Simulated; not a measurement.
`BCO[SiH2][SiH3]` + `N=CO` → `BN=CO` + `CO[SiH2][SiH3]`  (ligand exchange at a B–C bond)

Program: an electronic-structure code. Geometries: PBE0-D4/def2-TZVP. ΔE: electronic, gas phase. CCSD(T)/CBS adds triple-zeta CCSD(T) − MP2 to the extrapolated MP2 energy (def2 sets, frozen cores). This one scheme is used for every species. Functionals use def2-TZVPP. Each species was taken in one conformer, which may not be the lowest.

(1) Is it downhill or uphill in electronic energy at CCSD(T)/CBS, and by how much? (Estimate.)

(2) What do these levels give: r2SCAN-D4, B97M-V, PBE-QIDH, PBE, r2SCANh, CAM-B3LYP? (An estimate is asked.)

Largest T1 diagnostic among the species: 0.015.

## Answers

(1) Computed: Downhill: ΔE = -25.3 kcal/mol.

(2) The calculation gave: r2SCAN-D4 -27.4, B97M-V -26.6, PBE-QIDH -26.1, PBE -28.4, r2SCANh -27.2, CAM-B3LYP -27.8 kcal/mol.

From BLYP to BHLYP (50 % exact exchange), in def2-TZVPP and without D4, ΔE moves by +2.5 kcal/mol. At CCSD(T), def2-SVP lies −3.8 kcal/mol from the extrapolated value and def2-TZVPP −0.2 kcal/mol.

Wall-clock times of runs on species here (6 to 14 atoms): PBE0-D4/def2-TZVPP single point (4 runs), 0.85 to 4.3 s each; PBE0-D4/def2-TZVP vibrational analysis (4 runs), 23 s to 3.8 min each. They ran on 2 to 4 threads of Arm Neoverse N1 or Arm Neoverse V2 (where recorded). Some hosts were shared with other jobs. The program was a development build.
